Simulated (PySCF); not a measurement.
A species of formula C7H14N2Si has this rotational fingerprint, computed with PBE0/pcSseg-1 in PySCF (dipole) on a GFN2-xTB geometry, gas phase:

* Rotational constants: A = 2003, B = 615.8, C = 575.8 MHz
* Dipole components: |μa| = 6.24 D, |μb| = 1.56 D, |μc| = 1.48 D
* Inertial defect: -195.24 u·Å²
* κ: -0.94

Question: Which candidate fits, each taken in the one conformer that was computed?
A. `Cc1cnn([Si](C)(C)C)c1`
B. `[CH3:1][CH2:2][c:3]1[c:4]([CH3:5])[n:6][n:7]([SiH3:8])[c:9]1[CH3:10]` with C1–C2–C3–C4 92°
C. `[CH2:1]=[CH:2][C@:3]([CH3:4])([NH2:5])[CH2:6][SiH2:7][CH2:8][C:9]#[N:10]` with C1–C2–C3–C4 128°, C2–C3–N5–H 62° and 180°, C2–C3–C6–Si7 57°, C3–C6–Si7–C8 58°, C6–Si7–C8–C9 -173°
D. `[CH:1]#[C:2][Si@@H:3]1[NH:4][CH2:5][C@@H:6]([CH:7]([CH3:8])[CH3:9])[NH:10]1` with C5–C6–C7–C8 -59°, C2–Si3–N4–C5 -135°, Si3–N4–C5–C6 31°, N4–C5–C6–C7 -157°, C5–C6–N10–Si3 26°

Answer: C. It is C=C[C@](C)(N)C[SiH2]CC#N, a near-prolate asymmetric top, point group C1. The candidates at the same level (rigid rotor, commonest isotopes):

```json
{"SMILES": "Cc1cnn([Si](C)(C)C)c1", "A (MHz)": "2111", "B (MHz)": "687.1", "C (MHz)": "628.3", "μa (D)": "0.66", "μb (D)": "1.96", "μc (D)": "0.04", "Δ (u·Å²)": "-170.50", "point group": "C1", "rotor": "near-prolate asymmetric top"}
{"SMILES": "C#C[Si@@H]1NC[C@@H](C(C)C)N1", "A (MHz)": "2431", "B (MHz)": "611.8", "C (MHz)": "543.8", "μa (D)": "0.60", "μb (D)": "0.19", "μc (D)": "0.38", "Δ (u·Å²)": "-104.44", "point group": "C1", "rotor": "near-prolate asymmetric top"}
{"SMILES": "CCc1c(C)nn([SiH3])c1C", "A (MHz)": "1758", "B (MHz)": "831.4", "C (MHz)": "604.5", "μa (D)": "0.06", "μb (D)": "2.03", "μc (D)": "0.16", "Δ (u·Å²)": "-59.26", "point group": "C1", "rotor": "asymmetric top"}
{"SMILES": "C=C[C@](C)(N)C[SiH2]CC#N", "A (MHz)": "2003", "B (MHz)": "615.8", "C (MHz)": "575.8", "μa (D)": "6.24", "μb (D)": "1.56", "μc (D)": "1.48", "Δ (u·Å²)": "-195.24", "point group": "C1", "rotor": "near-prolate asymmetric top"}
```

`C#C[Si@@H]1NC[C@@H](C(C)C)N1` has A 21 % too high; `CCc1c(C)nn([SiH3])c1C` has B 35 % too high; `Cc1cnn([Si](C)(C)C)c1` has B 12 % too high. No structure here is proved a minimum.

Time and hardware: 4 timed runs behind this (PBE0/pcSseg-1 NMR shielding; inputs of 24 atoms) took 49 to 62 s of wall time each, on one thread of Arm Neoverse V1 or Arm Neoverse V2. The hosts were shared with other jobs, which can slow a run.
